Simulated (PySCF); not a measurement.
Compound: (H2Al-mu-SeMe)2, C₂H₁₀Al₂Se₂.
Structure used (PBE0-D3(BJ)/def2-SVP), in Å, numbered top down from 1:
```
atom  x, y, z in Å
Al1   -0.7553   -1.1891    1.5006
H2    -1.7737   -2.3545    1.8490
H3     0.2222   -0.4297    2.5045
Se4    0.6652   -1.9818   -0.3979
C5     2.0908   -0.6339   -0.2888
Al6   -1.0103   -0.6340   -1.6681
H7    -0.1884    0.4536   -2.4954
H8    -2.1138   -1.6302   -2.2204
Se9   -2.0195    0.5750    0.2706
C10   -0.7230    2.0429    0.4326
H11    3.0414   -1.1544   -0.4560
H12    2.0897   -0.1740    0.7074
H13    1.9402    0.1276   -1.0642
H14   -1.2948    2.9571    0.6331
H15   -0.0389    1.8401    1.2660
H16   -0.1663    2.1513   -0.5066
```

Level of theory: TDDFT PBE0/def2-SVPD, vertical, gas phase, core orbitals frozen in the response in PySCF 2.14.0, density-fitted response routines. Relativistic effects, spin–orbit coupling among them, are left out although an element past zinc is present.

Ground-to-excited transition dipoles (e·a0, same axes as the geometry; the sign carries no meaning), for the states with f of 0.002 or more among the lowest 15:

```tsv
state	E (eV)	μx	μy	μz
S6	6.179	0.100	0.094	0.009
S8	6.425	-0.130	-0.114	-0.013
S9	6.495	0.580	-0.550	-0.219
S10	6.518	-0.147	0.176	-0.314
S12	6.712	-0.032	0.070	-0.347
S14	6.760	0.077	-0.086	-0.057
S15	6.782	0.208	0.219	0.021
```

Problem. What oscillator strength does each state have?

Solution. f = (2/3) ΔE |μ|² with ΔE in hartree (27.2114 eV).

| state | \|μ\|² (au) | \|μ\| (D) | f |
| --- | --- | --- | --- |
| S6 | 0.019 | 0.35 | 0.003 |
| S8 | 0.030 | 0.44 | 0.005 |
| S9 | 0.687 | 2.11 | 0.109 |
| S10 | 0.151 | 0.99 | 0.024 |
| S12 | 0.126 | 0.90 | 0.021 |
| S14 | 0.016 | 0.33 | 0.003 |
| S15 | 0.091 | 0.77 | 0.015 |

Problem. The point group is C2v. Which irreducible representation does each state belong to?

Solution. The ground state is totally symmetric, so the direction of μ fixes the label. Polarised along the twofold axis, so A1: S6, S8 and S15. Polarised across the twofold axis, so B1 or B2: S9, S10, S12 and S14. Which of B1 and B2 hangs on the choice of axes.

Problem. What angle do the transition dipoles of S10 and S15 make?

Solution. |cos θ| = |μa·μb| / (|μa| |μb|) = 0.01, so θ ≈ 89° (taken between 0 and 90°, since the signs are arbitrary).

Problem. How is the summed strength of these states shared among x, y and z?

Solution. (2/3) Σ ΔE μα² gives 0.070 for x, 0.066 for y and 0.044 for z, 0.180 in all.

Problem. What peak molar absorption coefficient would the strongest computed level give as a lone Gaussian band 0.5 eV wide at half height?

Solution. ε(max) = 2.175×10⁸ f / FWHM, with the width in cm⁻¹. S9: 2.175×10⁸ × 0.1094 / 4033 ≈ 5900 L mol⁻¹ cm⁻¹.

One conformer stands for the species.

Run time: the TDDFT PBE0/def2-SVPD run behind this (16 atoms in its input) took 2 min of wall time on one thread of Arm Neoverse V1, with a peak memory of 1.2 GiB. The host was shared, so the time is rough.
